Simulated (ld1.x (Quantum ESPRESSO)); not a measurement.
**Pm: PAW pseudisation with LDA (PZ), scalar-relativistic reference atom.**

| Item | Value |
| --- | --- |
| Element | Pm (Z = 61) |
| Generator | ld1.x (Quantum ESPRESSO) 7.5 |
| Type | PAW |
| Functional | LDA (PZ) |
| Relativity | scalar-relativistic |
| Frozen core | [Kr] 4d10 |
| Valence charge | 15 |
| Reference configuration | 4f4 5s2 5p6 5d1 6s2 6p0 |
| Partial waves | 5s (bound): rcut 1.80, rcutus 2.00 bohr; 6s (bound): rcut 1.80, rcutus 2.00 bohr; 5p (bound): rcut 0.50, rcutus 0.65 bohr; 6p (bound, empty): rcut 0.50, rcutus 0.65 bohr; 5d (bound): rcut 3.60, rcutus 3.80 bohr; 5d channel at 1.5 Ry: rcut 3.60, rcutus 3.80 bohr; 4f (bound): rcut 1.15, rcutus 1.25 bohr; 4f channel at 0.6 Ry: rcut 1.15, rcutus 1.25 bohr |
| Local potential | all-electron potential smoothed inside 3.10 bohr (lloc = -2) |
| Core correction | a·sin(br)/r model core, default radius (ld1.x builds one for every PAW set, though the input has nlcc=.false.) |
| Augmentation charge | PSQ, inside the norm-conserving radii |

All-electron outer shells of the reference configuration (LDA (PZ), scalar-relativistic, ld1.x):

```json
{"shell": "4p", "level (eV)": "-243.02", "outermost node (bohr)": "0.31", "outermost maximum (bohr)": "0.58"}
{"shell": "4d", "level (eV)": "-129.20", "outermost node (bohr)": "0.29", "outermost maximum (bohr)": "0.60"}
{"shell": "5s", "level (eV)": "-45.34", "outermost node (bohr)": "0.70", "outermost maximum (bohr)": "1.27"}
{"shell": "5p", "level (eV)": "-25.43", "outermost node (bohr)": "0.75", "outermost maximum (bohr)": "1.44"}
{"shell": "4f", "level (eV)": "-7.69", "outermost node (bohr)": "–", "outermost maximum (bohr)": "0.62"}
{"shell": "6s", "level (eV)": "-4.08", "outermost node (bohr)": "1.70", "outermost maximum (bohr)": "3.50"}
{"shell": "5d", "level (eV)": "-2.98", "outermost node (bohr)": "0.85", "outermost maximum (bohr)": "2.07"}
{"shell": "6p", "level (eV)": "-1.40", "outermost node (bohr)": "2.03", "outermost maximum (bohr)": "4.72"}
```

(1) Does this generation succeed?

Answers

(1) No. ld1.x (Quantum ESPRESSO) 7.5 stopped with "new_paw_hamiltonian: negative rho": the pseudo-density turned negative during the self-consistent test, most likely because a state had been found with a wrong node count and its wave set to zero before. The 5p radius of 0.65 bohr lies inside the outermost node of the all-electron wave at 0.75 bohr. Before that it printed "Warning: n=2, l=1 expected 0 nodes, found 1".

Timing: the calculation behind this lasted 0.72 s of wall time on one thread (processor not recorded).
